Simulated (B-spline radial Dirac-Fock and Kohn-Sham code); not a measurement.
The computed values come from a radial atomic solver: Dirac-Fock ΔSCF + Breit + QED. Correlation and solid-state effects are left out.

Q: Identify the element and charge state from the binding energies below (tabulated ground configuration; the least bound level is included).

```csv
level,binding energy (eV)
L1,17441.2
L3,14745.3
M1,5729.0
M5,4410.4
N1,2608.0
N3,2326.0
"N4,5",2119.9
```

A: Tl⁴³⁺: Z = 81 with 38 electrons, [Kr] 4d2.

Q: Identify the element and charge state from the binding energies below (tabulated ground configuration; the least bound level is included).

| level | binding energy (eV) |
| --- | --- |
| 1s | 140808.9 |
| 2s | 31717.5 |
| 2p1/2 | 30850.7 |
| 3s | 11944.3 |
| 3p1/2 | 11575.4 |
| 3p3/2 | 10230.8 |
| 3d | 9587.2 |

A: Cf⁷⁴⁺: Z = 98 with 24 electrons, [Ar] 3d6. The hydrogen-like estimate √(E/Ry) = 101.7 for the K level lies 3.7 above Z (screening lowers it, relativity raises it); the outermost level, at 9587.2 eV, fixes the charge.

Q: An atom or ion in its tabulated ground configuration has these computed binding energies (the last is its least bound level). Which is it?

```tsv
level	binding energy (eV)
L1	20902.3
L3	16920.7
M1	6033.7
M4	4399.6
M5	4247.9
N5	1595.2
N6,7	1272.1
```

A: Ac³²⁺: Z = 89 with 57 electrons, [Kr] 4d10 4f11.

Q: Identify the element and charge state from the binding energies below (tabulated ground configuration; the least bound level is included).

```csv
level,binding energy (eV)
K,28072.5
L3,3865.0
M1,960.2
M3,798.4
M4,581.9
N1,251.6
"N4,5",132.3
```

A: In⁷⁺: Z = 49 with 42 electrons, [Kr] 4d6. The hydrogen-like estimate √(E/Ry) = 45.4 for the K level lies 3.6 below Z (screening lowers it, relativity raises it); the outermost level, at 132.3 eV, fixes the charge.

Q: An atom or ion in its tabulated ground configuration has these computed binding energies (the last is its least bound level). Which is it?

| level | binding energy (eV) |
| --- | --- |
| 1s | 7730.6 |
| 2s | 1689.1 |
| 2p | 1636.7 |

A: Mn²⁰⁺: Z = 25 with 5 electrons, [He] 2s2 2p1. The hydrogen-like estimate √(E/Ry) = 23.8 for the K level lies 1.2 below Z; the outermost level, at 1636.7 eV, fixes the charge.
